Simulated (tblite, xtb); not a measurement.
C₅H₁₅SSi₂, charge +1, singlet, geometry from GFN2-xTB (a state made from the parent by changing its charge). Base run: GFN1-xTB (xtb 6.7.1).

The xtb input:
```
$ xtb mol.xyz --gfn 1 --chrg 1 --json

# file mol.xyz
23

C      1.85306372     2.04858704    -0.15188527
Si     1.93452266     0.18613151     0.13532431
C      3.64552364    -0.55117050     0.37981214
S      0.34185091    -1.10584780     0.18837470
Si    -1.79152000    -0.07961874    -0.13477463
C     -1.57360711     0.82085730    -1.79214719
C     -2.84966398    -1.64538971    -0.16182313
C     -1.94541281     1.01935423     1.40518948
H      0.86941540     2.46308422     0.05697821
H      2.57346791     2.57042461     0.47629772
H      2.09902086     2.28861105    -1.18517101
H      4.30855435    -0.28987968    -0.44350969
H      4.10376620    -0.18207332     1.29601523
H      3.60216298    -1.63676197     0.44441097
H     -1.17590050     0.15670398    -2.55583275
H     -0.91455255     1.68281394    -1.72558414
H     -2.53434163     1.18049477    -2.14964821
H     -2.74496372    -2.21023455     0.76210557
H     -3.90357982    -1.41055740    -0.28521230
H     -2.56258832    -2.30447170    -0.97845242
H     -2.94907270     1.42908609     1.47516106
H     -1.76610770     0.45127496     2.31498732
H     -1.25635316     1.86044125     1.40088767
```

Programs used: tblite, xtb; a row that names a program was run with it.

The base run was repeated with changes; each row names its change, and settings that it needs were set with it.

```csv
change,ΔE vs base (kcal/mol),HOMO-LUMO gap (eV),SCF cycles
base,0.000,4.29,11
etemp = 1000,0.000,4.29,11
etemp = 5000,-0.569,4.35,11
acc = 0.0001,0.000,4.29,17
"program = tblite; method = gfn1; option = (--etemp, 2000)",0.000,-,-
acc = 0.1,0.000,4.29,13
"program = tblite; method = gfn1; option = (--efield, 0,0,0.1)",-0.045,-,-
"program = tblite; method = gfn1; option = (--alpb, water)",-39.58,-,-
```

ALPB and GBSA are two models with their own fitted parameters for each solvent, which aren't always the measured dielectric constant.
